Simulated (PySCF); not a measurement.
Several orderings of computed values.

Each SMILES stands for a single optimised conformer of the isolated species, non-relativistic unless stated. Electronic properties by PySCF.

Dipoles, sizes and rotational constants follow the conformer. The torsions of the flexible species, by atom-mapped SMILES:
- `[CH3:1][C:2](=[O:3])[O:4]/[CH:5]=[C:6](/[CH3:7])[CH:8]([Cl:9])[Cl:10]`: C1–C2–O4–C5 180°, C2–O4–C5–C6 180°, C5–C6–C8–Cl9 120°
- `[CH3:1][CH2:2][O:3][C@@H:4]([CH2:5][CH3:6])[C:7]([F:8])=[C:9]([F:10])[F:11]`: C1–C2–O3–C4 173°, C2–O3–C4–C5 163°, O3–C4–C5–C6 60°, O3–C4–C7–F8 157°
- `[CH3:1]/[C:2](=[CH:3]\[CH2:4][O:5][CH:6]=[O:7])[CH:8]([Cl:9])[Cl:10]`: C2–C3–C4–O5 -176°, C3–C4–O5–C6 -163°, C4–O5–C6–O7 0°, C1–C2–C8–Cl9 63°
- `[CH2:1]=[CH:2][c:3]1[cH:4][s:5][c:6]([C:7](=[O:8])[Cl:9])[cH:10]1`: C1–C2–C3–C4 180°, S5–C6–C7–O8 0°
- `[CH3:1][SiH2:2][c:3]1[cH:4][cH:5][cH:6][cH:7][cH:8]1`: C1–Si2–C3–C4 -90°
- `[CH:1]#[C:2][CH2:3][P:4]([CH2:5][CH3:6])[C:7](=[O:8])[O:9][CH3:10]`: C2–C3–P4–C5 -52°, C3–P4–C5–C6 -45°, C3–P4–C7–O8 -17°, P4–C7–O9–C10 177°
- `[CH3:1][S@@:2](=[O:3])[CH2:4][CH2:5][C:6]#[N:7]`: C1–S2–C4–C5 -76°, S2–C4–C5–C6 -156°
- `[CH3:1][C:2]([CH3:3])([CH3:4])[O:5][CH2:6][C:7]([F:8])=[C:9]([F:10])[F:11]`: C1–C2–O5–C6 171°, C2–O5–C6–C7 75°, O5–C6–C7–F8 -118°

(1) Rank by HOMO energy, lowest first (PBE0/pcSseg-1 at GFN2-xTB geometries).
A. `N#Cc1cpc2ccccc2c1`
B. `CC(=O)O/C=C(/C)C(Cl)Cl`
C. `CCO[C@@H](CC)C(F)=C(F)F`
D. `C/C(=C\COC=O)C(Cl)Cl`
E. `C=CC1=CSC(C(=O)Cl)=C1`

(2) By how much do the two ends of that ranking differ?

(3) Rank by HOMO–LUMO gap, lowest first (PBE0/pcSseg-1 at GFN2-xTB geometries).
A. `C[SiH2]c1ccccc1`
B. `C(C#C)P(C(=O)OC)CC`
C. `C=Cc1csc(C(=O)Cl)c1`
D. `C/C(=C\COC=O)C(Cl)Cl`

(4) Give the two extremes of that set in kcal/mol.

(5) Rank by dipole moment, highest first (PBE0/pcSseg-1 at GFN2-xTB geometries).
A. `C=Cc1csc(C(=O)Cl)c1`
B. `CCP(C(OC)=O)CC#C`
C. `CCO[C@@H](CC)C(F)=C(F)F`
D. `C[SiH2]C1=CC=CC=C1`
E. `N#Cc1cpc2ccccc2c1`
F. `C/C(=C\COC=O)C(Cl)Cl`

(6) Rank by smallest rotational constant, highest first (GFN2-xTB).
A. `C/C(=C\COC=O)C(Cl)Cl`
B. `CC(C)(C)OCC(F)=C(F)F`
C. `N#CCC[S@](=O)C`
D. `N#Cc1cpc2ccccc2c1`
E. `C[SiH2]C1=CC=CC=C1`
F. `CCO[C@@H](CC)C(F)=C(F)F`

Results:

(1) D (-7.80 eV), B (-7.47 eV), C (-7.26 eV), E (-7.14 eV), A (-6.95 eV).

(2) By 0.85 eV, between `N#Cc1cpc2ccccc2c1` and `C/C(=C\COC=O)C(Cl)Cl`.

(3) C (4.71 eV), B (6.63 eV), A (6.80 eV), D (6.96 eV).

(4) `C=Cc1csc(C(=O)Cl)c1`: 109 kcal/mol; `C/C(=C\COC=O)C(Cl)Cl`: 161 kcal/mol.

(5) E (5.01 D), A (4.45 D), B (2.33 D), C (1.79 D), F (1.33 D), D (0.63 D).

(6) C (1.013 GHz), E (0.911 GHz), F (0.691 GHz), B (0.604 GHz), D (0.449 GHz), A (0.333 GHz).

Timing: 9 timed runs behind this (PBE0/pcSseg-1 NMR shielding; inputs of 14 to 22 atoms) took 21 s to 2.5 min of wall time each (median 69 s), on one thread of various AMD EPYC, Arm Neoverse and Intel Xeon processors (where recorded). Some hosts were shared, so the times are rough.
